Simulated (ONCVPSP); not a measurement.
## lawrencium (Lr): from the effect back to the setting (ONCV)

Base potential:

Lr, optimised norm-conserving Vanderbilt (ONCV), made with ONCVPSP 4.0.1 (PBE, scalar-relativistic). Core [Xe] 4f14 5d10, reference 5f14 6s2 6p6 6d1 7s1 7p1. Waves: 6s+7s: rc 2.25 bohr, ncon 4, nbas 7, qcut 7.1 1/bohr, 2 projectors; 6p+7p: rc 2.80 bohr, ncon 5, nbas 8, qcut 4.2 1/bohr, 2 projectors; 6d: rc 4.00 bohr, ncon 3, nbas 8, qcut 4 1/bohr, 1 projector; 5f: rc 0.90 bohr, ncon 4, nbas 7, qcut 10.6 1/bohr, 1 projector. Local part: polynomial inside 0.60 bohr (lpopt 5, dvloc0 -1 Ha). Core correction: Teter function, fcfact 5.75, rcfact 1.55.

Cutoffs, loose and tight: the cutoffs (Ha) at which the residual kinetic energy of the hardest occupied pseudo-wave falls to 1 and 0.1 mHa per electron. They do not see the model core or the augmentation charge, which bear on the density cutoff. Test errors are all-electron minus pseudo excitation energies from the reference, over the configurations 5f14 6s2 6p6 6d0 7s2 7p1; 5f14 6s2 6p6 6d0 7s2 7p0; 5f14 6s2 6p6 6d0 7s1 7p0; 5f13 6s2 6p6 6d1 7s2 7p1; variants that change the core or the reference have their own tests.

Only the scale of all radii but the core radius (base = 1) is moved:

```csv
scale of all radii but the core radius (base = 1),"cutoff, loose","cutoff, tight",bound ghosts,largest test error (meV)
0.78,410 Ha,541 Ha,"s, p, d",+85
0.84,340 Ha,427 Ha,"s, p, d",3 of 4 tests not solved or not reliable
0.98,251 Ha,295 Ha,"s, p, d",+66
1.03,231 Ha,271 Ha,"s, p, d",+55
1.1,202 Ha,239 Ha,"s, p, d",+69
1.18,171 Ha,198 Ha,"s, p, d",+89
1.25,150 Ha,174 Ha,"s, p, d",+120
1.31,131 Ha,153 Ha,"s, p, d",+141
```

Q: One more run gave cutoff, loose: 290 Ha; cutoff, tight: 337 Ha; bound ghosts: s, p, d; largest test error (meV): +92. Which value of the scale of all radii but the core radius (base = 1) was used?

A: 0.91. The loose cutoff moves one way along this sweep, from 410 Ha at 0.78 to 131 Ha at 1.31, which places the run between 0.84 and 0.98.

Cost: 10 timed runs behind this took 4.5 to 6.9 s of wall time each (median 6.2 s), on one thread (processor not recorded).
